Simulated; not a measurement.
AsH2(OEt) (C₂H₇AsO), 11 atoms. Hardware: 4 threads of Arm Neoverse V1 on a shared host.

The 6-31G sets use Cartesian d functions. Correlated methods freeze 12 core orbitals; core or outer-core shells of As are correlated, in sets that lack core-valence functions.

(1) How many basis functions does each of these runs have, and roughly what does it cost? PBE-D4/def2-TZVP, charge 1 doublet at the geometry of the charge 0 singlet, energy, from earlier orbitals; RPA@PBE/def2-TZVP, charge 0 singlet, energy, from earlier orbitals; CCSD(T)/def2-TZVP, charge 0 singlet, energy, from earlier orbitals; PBE-D4/def2-TZVP, charge 0 singlet, energy, from earlier orbitals; ωB97M-V/def2-TZVP, charge 0 singlet, energy and forces, from earlier orbitals; r2SCAN-D4/def2-TZVP, charge 0 triplet at the geometry of the charge 0 singlet, energy, from earlier orbitals; B3LYP-D4/6-31G, charge 0 singlet, energy; LDA (SPW92)/def2-TZVP, charge 0 singlet, energy, from earlier orbitals; r2SCAN-D4/def2-SVP, charge 0 singlet, relaxation, 7 steps; r2SCAN-D4/def2-TZVP, charge 0 singlet, energy, from earlier orbitals; HF/def2-TZVP, charge 0 singlet, energy, from earlier orbitals; r2SCANh-D4/def2-TZVP, charge 0 singlet, energy, from earlier orbitals.

Results:

(1) Other jobs shared the machine, so times can vary by a factor of up to 3. A dash marks memory too small to be measured apart from the calling script's.

```
                                                                                                         run  functions  fitting or Cholesky vectors  wall time  peak host memory (GiB)
                                      LDA (SPW92)/def2-TZVP, charge 0 singlet, energy, from earlier orbitals        183                         1192     0.95 s                       –
                                                                    B3LYP-D4/6-31G, charge 0 singlet, energy         70                          803     0.95 s                       –
                                           PBE-D4/def2-TZVP, charge 0 singlet, energy, from earlier orbitals        183                         1192      1.5 s                       –
                                               HF/def2-TZVP, charge 0 singlet, energy, from earlier orbitals        183                         1414      1.8 s                       –
   PBE-D4/def2-TZVP, charge 1 doublet at the geometry of the charge 0 singlet, energy, from earlier orbitals        183                         1192      2.9 s                       –
                                          RPA@PBE/def2-TZVP, charge 0 singlet, energy, from earlier orbitals        183                         1278      3.3 s                       –
                                        r2SCAN-D4/def2-TZVP, charge 0 singlet, energy, from earlier orbitals        183                         1192      3.4 s                       –
                                       r2SCANh-D4/def2-TZVP, charge 0 singlet, energy, from earlier orbitals        183                         1204      3.7 s                       –
r2SCAN-D4/def2-TZVP, charge 0 triplet at the geometry of the charge 0 singlet, energy, from earlier orbitals        183                         1192      7.5 s                       –
                               ωB97M-V/def2-TZVP, charge 0 singlet, energy and forces, from earlier orbitals        183                         1223      8.5 s                    0.59
                                                   r2SCAN-D4/def2-SVP, charge 0 singlet, relaxation, 7 steps        109                         1228       16 s                       –
                                          CCSD(T)/def2-TZVP, charge 0 singlet, energy, from earlier orbitals        183                         1278       64 s                     2.1
```
